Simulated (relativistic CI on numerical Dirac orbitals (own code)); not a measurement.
# Sensitivity of the levels of Po to α

Method of calculation: Dirac-Coulomb-Breit CI, separate exchange-only KLI orbitals for each configuration, valence Slater integrals scaled by 0.85, P86 correlation energy added to each configuration, derivatives by finite differences, QED left out (own radial code, finite nucleus).

Configurations in the expansion (outside the closed core [Xe] 4f14 5d10): 6s2 6p4, 6s2 6p3 7s, 6s2 6p3 6d, 6s 6p5, 6s2 6p3 7p, 6s2 6p3 7d, 6s2 6p2 6d2, 6s2 6p3 5f. Levels of other configurations are missing.

With x = (α/α₀)² − 1 an excitation energy changes as ω = ω₀ + qx; K = 2q/ω₀ is the relative enhancement. Terms are leading LS components, so labels can repeat.

Lowest level 6s2 6p4 3P_2.

| Level | ω₀ (cm⁻¹) | q (cm⁻¹) |
| --- | --- | --- |
| 6s2 6p4 3P_0 | 7644.4 | 2077 |
| 6s2 6p4 3P_1 | 17183.7 | 26640 |
| 6s2 6p4 1D_2 | 22766.4 | 25700 |
| 6s2 6p3 7s 5S°_2 | 39587.0 | -11260 |
| 6s2 6p3 7s 3S°_1 | 41871.7 | -11580 |
| 6s2 6p4 1S_0 | 45923.4 | 53230 |
| 6s2 6p3 7p 5P_1 | 49259.9 | -9368 |
| 6s2 6p3 7p 5P_2 | 49363.6 | -9061 |
| 6s2 6p3 7p 5P_3 | 50416.8 | -7620 |
| 6s2 6p3 7p 3P_1 | 50703.7 | -7899 |
| 6s2 6p3 7p 3P_2 | 51330.8 | -8003 |
| 6s2 6p3 7p 3P_0 | 52352.6 | -6497 |
| 6s2 6p3 6d 3D°_2 | 52551.3 | -6937 |

For a near-neutral ion this model can misplace configurations by up to about 10,000 cm⁻¹ (more where the count of f electrons changes) and terms by 10 to 25 % of their spread. Rates follow the energies as ν³ (E1, M1) or ν⁵ (E2), so they and the lifetimes can be off by large factors. The fine structure of a lone outer electron comes out too small, for d and f at times inverted, and misplaced configurations move strength between like terms.

Question: Which transition from the lowest level has the largest |K|?

Answer: 6s2 6p4 3P_1 at 17183.7 cm⁻¹, K = 3.1.
